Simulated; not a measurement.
**Ligand exchange: C2H9FSi2 + C4H5F → C2H10Si2 + C4H4F2**

Species: C2H9FSi2 `CC[SiH](F)[SiH3]`, singlet; C4H5F `FC1C=CC1`, singlet; C2H10Si2 `CC[SiH2][SiH3]`, singlet; C4H4F2 `FC1=CCC1F`, singlet. The partners trade F for H: Si–F and C–H bonds give way to Si–H and C–F.

Shapes, held fixed at every level: PBE0-D4/def2-TZVP. Flexible molecules stand in one conformer, not always the lowest. Programs: an electronic-structure code. The zero-point and thermal change to 298 K, harmonic and unscaled (PBE0-D4/def2-TZVP), is -6.2 kJ/mol.

```tsv
level	kind	ΔH(298 K) (kJ/mol)	less CCSD(T)/CBS estimate
HF/def2-SVP	Hartree–Fock	+178.3	-18.3
HF/def2-TZVPP	Hartree–Fock	+199.8	+3.2
B3LYP-D4/def2-TZVPP	global hybrid	+186.0	-10.6
BHLYP-D4/def2-TZVPP	global hybrid	+194.2	-2.4
r2SCAN0-D4/def2-TZVPP	global hybrid	+186.3	-10.3
CCSD(T)/def2-SVP	coupled cluster or CI	+164.7	-31.9
CCSD/def2-TZVPP	coupled cluster or CI	+192.1	-4.5
CCSD(T)/CBS estimate	coupled cluster or CI	+196.6	0.0
```

The highest level, CCSD(T)/CBS estimate, gives ΔH(298 K) = +196.6 kJ/mol; the levels span +164.7 to +199.8. The column of differences is taken from that level and isn't an error. No measured value is set beside it here. The CBS estimate extrapolates MP2 from def2-TZVPP and def2-QZVPP and adds CCSD(T) − MP2 in the triple-zeta set, cores frozen.

Cost: 24 of the runs behind this (inputs of 10 to 14 atoms) took 2.4 s to 8 min of wall time each (median 6.3 s), on 2 to 4 threads of various Arm Neoverse and Intel Xeon processors (where recorded). Some hosts were shared, and the program was a development build.
